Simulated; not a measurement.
Pa III, configuration [Rn] 5f(up 2, down 0) 6d(up 0.5, down 0.5) (fractional occupations, a model configuration).

Method: non-relativistic Kohn-Sham, LDA (Slater exchange, Perdew-Wang correlation), spin-polarised, spherical densities, point nucleus; relativity is left out, which matters for an element this heavy; computed with a radial shooting solver on a logarithmic mesh with Libxc functionals.

Energy parts (eV):
| part | energy |
|---|---|
| total | -680303.20 |
| kinetic | 680112.12 |
| electron-nucleus | -1613111.42 |
| Hartree | 264048.37 |
| exchange-correlation | -11352.26 |

Orbitals (lengths in bohr, moments of r in powers of bohr; r(max) is where P^2 peaks; r(90%) holds 90 % of the orbital's charge):
orbital,occ.,eigenvalue (eV),<r^2>,r(max),<1/r>,r(90%)
1s up,1,-98145.37,0.0003692,0.01104,90.40,0.0295
1s down,1,-98145.37,0.0003692,0.01104,90.40,0.0295
2s up,1,-16988.38,0.005675,0.05975,21.42,0.107
2s down,1,-16988.36,0.005675,0.05975,21.42,0.107
2p up,3,-16433.27,0.004167,0.04623,21.48,0.0946
2p down,3,-16433.25,0.004167,0.04623,21.48,0.0946
3s up,1,-4269.774,0.03428,0.1617,8.423,0.252
3s down,1,-4269.548,0.03428,0.1617,8.423,0.252
3p up,3,-3998.168,0.03128,0.1515,8.390,0.245
3p down,3,-3997.958,0.03128,0.1515,8.390,0.245
3d up,5,-3489.167,0.02369,0.1180,8.340,0.220
3d down,5,-3489.007,0.02369,0.1180,8.341,0.220
4s up,1,-1075.046,0.1551,0.3533,3.801,0.529
4s down,1,-1074.920,0.1551,0.3533,3.801,0.529
4p up,3,-950.3773,0.1559,0.3500,3.725,0.534
4p down,3,-950.2463,0.1559,0.3500,3.725,0.534
4d up,5,-717.7328,0.1554,0.3376,3.573,0.543
4d down,5,-717.5854,0.1553,0.3376,3.573,0.543
4f up,7,-395.9214,0.1483,0.2871,3.331,0.551
4f down,7,-395.7160,0.1482,0.2872,3.331,0.551
5s up,1,-242.7115,0.6640,0.7303,1.754,1.09
5s down,1,-241.8143,0.6627,0.7298,1.757,1.09
5p up,3,-195.0194,0.7280,0.7540,1.664,1.15
5p down,3,-194.0640,0.7265,0.7534,1.666,1.14
5d up,5,-112.0799,0.9231,0.8153,1.460,1.31
5d down,5,-111.0075,0.9212,0.8143,1.462,1.31
5f up,2,-21.0611,2.209,1.039,0.9733,2.15
5f down,0,-19.9843,2.267,1.038,0.9671,2.18
6s up,1,-47.3587,3.262,1.566,0.7552,2.43
6s down,1,-46.4896,3.298,1.571,0.7504,2.44
6p up,3,-33.9516,4.118,1.718,0.6693,2.75
6p down,3,-33.2401,4.182,1.726,0.6633,2.78
6d up,0.5,-15.1429,8.136,2.262,0.4730,3.96
6d down,0.5,-14.8009,8.368,2.288,0.4653,4.02

The highest occupied level is 6d down at -14.801 eV. The configuration is held as typed, so some empty levels lie below it. The density falls to 0.001 e/bohr^3 at r = 4.06 bohr. The electron density at the nucleus is 5.43e+05 e/bohr^3. The spin density at the nucleus is -0.141 e/bohr^3 (1s 0.001, 2s -0.098, 3s -0.186, 4s -0.001, 5s -1.210, 6s 1.353). Spin moment in Bohr magnetons: 2. Summed over all electrons, <r^2> = 64.45 bohr^2, which gives a Langevin (diamagnetic) susceptibility term of -51 x 10^-6 cm^3/mol.

The calculation behind this needed 0.29 s on one thread (processor not recorded).
